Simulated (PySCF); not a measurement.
Gas-phase reaction: 2 TaCl3NH + N2H2 + 2 Cl = 2 TaCl4NH2 + 2 N

Method: PySCF energies plus ideal-gas RRHO corrections (1 bar). † marks an energy on the PBE0/def2-TZVP geometry and frequencies; other levels use their own. CCSD(T) freezes the core. Open shells (unrestricted): Cl (multiplicity 2), N (multiplicity 4); the rest are closed-shell singlets. Spin-orbit splitting is ignored; it lowers the true energy and changes the entropy of Cl. B3LYP is the form with VWN-RPA correlation. Ta: scalar-relativistic def2 core potential, no spin-orbit coupling. TaCl3NH, TaCl4NH2: computed as isolated molecules; such fragments, hydroxides, amides, oligomers or adducts are transient or little studied in the gas. CCSD(T) isn't extrapolated to the basis-set limit.

| level | ΔH°(298 K), kJ |
|---|---|
| B3LYP/def2-TZVP† | … |
| BLYP/def2-TZVP† | 199 |
| CCSD(T)/def2-SVP† | … |
| PBE/def2-SVP | 150 |
| PBE0/def2-QZVP† | 85 |
| ωB97M-V/def2-TZVP† | 73 |
| ωB97X-V/def2-TZVP† | … |

**Question.** Fill in the missing entries.

**Answer.** 
- B3LYP/def2-TZVP†, ΔH°(298 K), kJ: 140
- CCSD(T)/def2-SVP†, ΔH°(298 K), kJ: 60
- ωB97X-V/def2-TZVP†, ΔH°(298 K), kJ: 89
